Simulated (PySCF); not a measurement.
# Cf⁹⁵⁺ (californium, charge +95) across methods

[He] 2s1, 2S determinant. Computed with PySCF 2.14 in an uncontracted even-tempered set (17 s from 91 bohr⁻², ratio 2.2; 8 p from 140 bohr⁻², ratio 2.4; 5 d from 410 bohr⁻², ratio 2.4; 5 f from 620 bohr⁻², ratio 2.4; 4 g from 930 bohr⁻², ratio 2.4), with the non-relativistic Hamiltonian (point nucleus).

```tsv
method	E (hartree)	mean ε 1s α (eV)	mean ε 1s β (eV)	mean ε 2s α (eV)	Σ⟨r²⟩ (bohr²)	⟨S²⟩
PBE0	-10703.93	-128022.9	-127987.3	-31504.2	0.005117	0.750
LDA	-10695.77	-127780.3	-127749.7	-31450.2	0.005119	0.750
PW91	-10703.94	-127864.9	-127836.3	-31469.0	0.005117	0.750
BHandHLYP	-10704.56	-128189.2	-128147.6	-31541.6	0.005116	0.750
r2SCAN	-10704.45	-127930.8	-127906.1	-31477.5	0.005117	0.750
PBE	-10703.68	-127859.7	-127831.2	-31467.8	0.005117	0.750
UHF	-10704.61301	-128511.8	-128454.4	-31613.0	0.005117	0.750
```

A non-relativistic calculation at this Z misses sizeable relativistic shifts.
